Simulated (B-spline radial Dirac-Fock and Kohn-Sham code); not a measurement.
# What relativity does to the binding energies of Db¹²⁺

System: the Db¹²⁺ ion in the configuration [Rn] 5f7 (tabulated as the ground configuration, which this calculation does not bear out).

Both columns are ΔSCF binding energies of the configuration average from a B-spline atomic structure program: non-relativistic Hartree-Fock with a point nucleus, and Dirac-Fock with a finite nucleus and the Coulomb interaction alone, averaged over the two j levels with weights 2j+1.

```tsv
shell	Hartree-Fock (eV)	Dirac-Fock (eV)	shift (eV)	shift (%)
1s	133130.4	162160.5	+29030.08	+21.81
2s	24084.4	32317.8	+8233.34	+34.19
2p	23382.9	26258.8	+2875.90	+12.30
3s	6591.5	8752.7	+2161.22	+32.79
3p	6239.8	7074.7	+834.95	+13.38
3d	5589.1	5552.7	-36.31	-0.65
4s	1999.9	2620.5	+620.55	+31.03
4p	1828.7	2060.2	+231.52	+12.66
4d	1509.6	1493.3	-16.33	-1.08
4f	1061.7	989.8	-71.86	-6.77
5s	651.1	822.3	+171.18	+26.29
5p	575.5	632.4	+56.91	+9.89
5d	437.5	426.9	-10.66	-2.44
5f	269.6	249.8	-19.85	-7.36
6s	252.8	298.9	+46.05	+18.22
6p	221.3	235.1	+13.78	+6.23
```

Relativity binds 1s, 2s, 2p, 3s, 3p, 4s, 4p, 5s, 5p, 6s, 6p more strongly, among those listed most of all 2s in relative terms, and 3d, 4d, 4f, 5d, 5f more weakly, because the contracted s and p shells screen the nucleus better.
